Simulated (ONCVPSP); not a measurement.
## Cm (Z = 96), ONCV: configuration errors across variants

| Quantity | Value |
| --- | --- |
| Element | curium |
| Generator | ONCVPSP 4.0.1 |
| Type | optimised norm-conserving Vanderbilt (ONCV) |
| Functional | PBE |
| Relativity | scalar-relativistic |
| Frozen core | [Xe] 4f14 5d10 |
| Valence charge | 18 |
| Reference configuration | 5f7 6s2 6p6 6d1 7s2 |
| Partial waves | 6s+7s: rc 2.45 bohr, ncon 4, nbas 7, qcut 5.5 1/bohr, 2 projectors; 6p: rc 1.65 bohr, ncon 4, nbas 9, qcut 4.8 1/bohr, 2 projectors, debl 3.5 Ha; 6d: rc 3.15 bohr, ncon 3, nbas 7, qcut 5.1 1/bohr, 2 projectors, debl 3.3 Ha; 5f: rc 1.80 bohr, ncon 5, nbas 10, qcut 11.1 1/bohr, 2 projectors, debl 3.4 Ha |
| Local potential | polynomial inside 1.15 bohr (lpopt 5, dvloc0 2 Ha) |
| Core correction | Teter function fitted to the true core (icmod 2), fcfact 0.4 |

All-electron excitation energies from the reference (eV): (1) 5f7 6s2 6p6 6d1 7s1 7.142; (2) 5f7 6s2 6p6 6d1 7s0 19.974; (3) 5f6 6s2 6p6 6d2 7s2 6.299.

1 further variants failed, have other tests or too few solved ones, and are left out.

A true bound ghost makes a file unfit for plane-wave use even where its test errors are small: the radial tests pick states by their node count and pass the ghost by.

Errors AE − PS in meV (a dash: test not solved or not reliable):

```tsv
change	(1)	(2)	(3)	bound ghosts	GHOST(+) flags above zero
base	-5.0	-15	+41	s	p, d
f: rc 1.32	-4.9	-14	-4.0	s	p, d
f: rc 1.54	-4.9	-14	+10	s	p, d
f: rc 2	-5.1	-15	+79	s	p, d
f: rc 2.24	-5.2	-16	+149	s	p, d
```

(1) Give the same row for: f: rc 1.84.

## Answers

(1) -5.0, -15, +48; bound ghosts: s; GHOST(+) flags above zero: p, d.

Time and hardware: 6 timed runs behind this took 8.2 to 8.5 s of wall time each (median 8.3 s), on one thread (processor not recorded).
